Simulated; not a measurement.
All-electron atom: Cm XLII in [Kr] 4d10 4f9 (the NIST ground configuration). All-electron calculation, Dirac Kohn-Sham, PBE, spin-unpolarised, spherical densities, point nucleus; open shells are shared between the two j in proportion to 2j + 1. Program: a radial shooting solver on a logarithmic mesh with Libxc functionals.

Spin-orbit splittings of the eigenvalues, e(l+1/2) - e(l-1/2), with zeta = 2 splitting/(2l+1) and mean radii in bohr:

| shell | occ. | splitting (eV) | zeta (eV) | <r> j=l-1/2 | <r> j=l+1/2 |
|---|---|---|---|---|---|
| 2p | 6 | 4748 | 3166 | 0.04251 | 0.05331 |
| 3p | 6 | 1115 | 743.2 | 0.1288 | 0.1478 |
| 3d | 10 | 220.9 | 88.35 | 0.1271 | 0.1327 |
| 4p | 6 | 320.7 | 213.8 | 0.2870 | 0.3200 |
| 4d | 10 | 60.75 | 24.30 | 0.3109 | 0.3199 |
| 4f | 9 | 17.73 | 5.065 | 0.2958 | 0.2999 |

Run time: the calculation behind this took 0.1 s on one thread (processor not recorded).
